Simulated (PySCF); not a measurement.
NoCl2 at several levels of theory

Computed with PySCF 2.14.0 (density fitting, no spin-orbit coupling) at the geometry relaxed with PBE0:

```xyz
3
NoCl2 (singlet)
No    0.0000    0.0000   -0.3023
Cl    2.1865    0.0000    0.9114
Cl   -2.1865    0.0000    0.9114
```

```
level                                           basis    state  HOMO (eV)  gap (eV)  charge on No1 (e)  population of f-type functions on No1 (core shells left out)  dipole about the centre of mass (D)  largest force component (eV/Å)
 PBE0   No Stuttgart RSC 1997 with ECP60, Cl def2-SVP  singlet      -7.40      5.07               0.89                                                         13.99                                 6.38                            0.00
 PBE0  No Stuttgart RSC 1997 with ECP60, Cl def2-TZVP  singlet      -7.59      5.16               1.18                                                         13.98                                 6.75                            0.02
```

Charges are Mulliken's, which hang on the basis. The relaxation used the grid (50, 194), these runs (75, 302) or, all-electron (x2c bases, spin-free X2C Hamiltonian), (99, 590).

Question: A further run in the first row's basis gives HOMO (eV) -5.60, gap (eV) 2.96, charge on No1 (e) 0.89, population of f-type functions on No1 (core shells left out) 13.98, dipole about the centre of mass (D) 6.30, largest force component (eV/Å) 0.11. Which level was it?
A. r2SCAN
B. B3LYP

Answer: A. The others give HOMO -6.99 eV (B3LYP).

In the first row's basis the gap widens with exact exchange: 3.0 eV for r2SCAN (none); 4.3 to 5.1 eV for B3LYP, PBE0 (a fixed share).

No other spin state of this charge was computed.

Timing: 4 timed runs behind this (inputs of 3 atoms) needed 6.4 to 20 s of wall time each, on 2 threads of AMD EPYC 7R43 (Zen 3). The hosts were shared, so the times are rough.
